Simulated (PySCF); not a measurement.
## LrSF: from structure and modes to constants

All numbers come from PySCF, PBE0, basis Lr Stuttgart RSC 1997 with ECP60, S def2-SVP, F def2-SVP (scalar-relativistic core potentials, no spin–orbit coupling, density fitting).

The singlet minimum has Cs symmetry. Masses (u): Lr 262.10969, S 31.97207, F 18.99840.

```xyz
3
charge 0 multiplicity 1, angstrom
Lr    0.0980    0.0000   -0.1962
S    -1.8244    0.0000    1.0744
F     1.7050    0.0000    0.9699
```

Harmonic wavenumbers (cm⁻¹): 140.4 (a', ×1), 436.1 (a', ×1), 585.1 (a', ×1).

(1) What is the harmonic zero-point energy?

(2) Find the vibrational entropy and heat capacity at 298.15 K.

(3) Give the standard entropy (298.15 K, 1 bar) by its translational, rotational, vibrational and spin parts, and Cp.

## Answers

(1) Half the sum of all 3 wavenumbers, 1162/2 = 581 cm⁻¹, which is 6.9 kJ/mol (1 cm⁻¹ = 0.0119627 kJ/mol).

(2) With u = 1.43878 ω/T, each mode gives S = R[u/(eᵘ−1) − ln(1−e⁻ᵘ)] and C = R u² eᵘ/(eᵘ−1)².
```json
{"ω (cm⁻¹)": "140.4", "u": "0.678", "S (J/(mol K))": "11.71", "C (J/(mol K))": "8.00"}
{"ω (cm⁻¹)": "436.1", "u": "2.105", "S (J/(mol K))": "3.51", "C (J/(mol K))": "5.82"}
{"ω (cm⁻¹)": "585.1", "u": "2.823", "S (J/(mol K))": "1.99", "C (J/(mol K))": "4.45"}
```
The sums over all modes are S = 17.2 and C = 18.3 J/(mol K); the softest mode gives 68 % of the entropy.

(3) Sackur–Tetrode with M = 313.08 u gives 180.5; rotation with symmetry number 1 gives 109.1; vibration 17.2; spin R ln 1 = 0.0. The total is 306.8 J/(mol K), and Cp = 4 R + 18.3 = 51.5 J/(mol K).

This need not be the most stable arrangement of these atoms. Spin–orbit coupling, left out here, can matter for elements this heavy.

The PySCF run behind this (3 atoms in its input) took 77 s of wall time on 2 threads of Arm Neoverse V2. The host was shared with other jobs, which can slow a run.
